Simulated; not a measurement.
Results of a calculation; reference values are marked as such.
All-electron atom: the einsteinium ion Es5+ in [Rn] 5f8. Level of theory: Dirac Kohn-Sham, PBE, spin-unpolarised, spherical densities, finite nucleus; open shells fill j = l - 1/2 first; Fermi nuclear charge, rms radius 5.85 fm (estimated from 0.836 A^(1/3) + 0.57 fm) (a radial shooting solver on a logarithmic mesh with Libxc functionals).

Normalised radial functions P(r) = r R(r) (large component), r in bohr:

```
   r/bohr * 5d5/2, o 5f5/2 (the largest magnitude, 1.34, reaches the edge; | marks zero, & curves that meet)
 0.001052                             &
 0.001215                             &
 0.001403                             &
  0.00162                             &
 0.001886                             &
 0.002178                             &
 0.002515                             &
 0.002905                             &
 0.003355                             &
 0.003874                             &
 0.004511                             &
 0.005209                             &
 0.006016                             &
 0.006948                             &
 0.008024                             &
 0.009267                             &
  0.01079                             &
  0.01246                             &
  0.01439                             o*
  0.01662                             o*
  0.01919                             o*
  0.02234                             o *
   0.0258                             o  *
   0.0298                             o  *
  0.03441                             o   *
  0.03974                             |o    *
   0.0459                             |o     *
  0.05343                             |o       *
  0.06171                             | o       *
  0.07127                             |  o       *
   0.0823                             |   o      *
  0.09505                             |    o    *
   0.1098                             |     o *
   0.1278                             |   *   o
   0.1476                            *|         o
   0.1704                       *     |          o
   0.1968                  *          |           o
   0.2273              *              |          o
   0.2647              *              |         o
   0.3056                 *           |     o
    0.353                        *    | o
   0.4077                          o  |   *
   0.4708                    o        |            *
   0.5437               o             |                    *
    0.633          o                  |                         *
    0.731        o                    |                          *
   0.8442       o                     |                       *
    0.975        o                    |                   *
    1.126           o                 |             *
      1.3              o              |        *
    1.514                 o           |    *
    1.748                     o       | *
    2.019                       o     |*
    2.332                          o  *
    2.693                           o *
     3.11                            o*
    3.621                             &
    4.181                             &
    4.829                             &
```

5d5/2: eigenvalue -191.56 eV, 2 radial nodes at r = 0.144, 0.385 bohr, <r> = 0.764 bohr, 90 % of the charge inside 1.11 bohr. 5f5/2: eigenvalue -68.370 eV, 1 radial node at r = 0.374 bohr, <r> = 1.01 bohr, 90 % of the charge inside 1.56 bohr.

The run behind this needed 0.31 s of wall time on one thread (processor not recorded).
